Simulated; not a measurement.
The input:
Input:
```yaml
crystal:
  periodic: [false, false, false]
  atoms:
    - {symbol: Ge, position_ang: [0.00000000, 0.00000000, 0.00000000]}
basis:
  gaussian:
    orbitals: cc-pVTZ
hamiltonian:
  xc: cam_b3lyp
total_charge: 1
magnetization: {spin_polarized: true, initial_magnetization: 1}
accuracy: high
```

### Question
Estimate the <S^2> that CAM-B3LYP/cc-pVTZ returns for this input.

### Answer
0.753

### Question
What is the computed total energy (CAM-B3LYP/cc-pVTZ)?

### Answer
-2076.7875 Eh

### Question
Estimate the number of basis functions that CAM-B3LYP/cc-pVTZ returns for this input.

### Answer
43
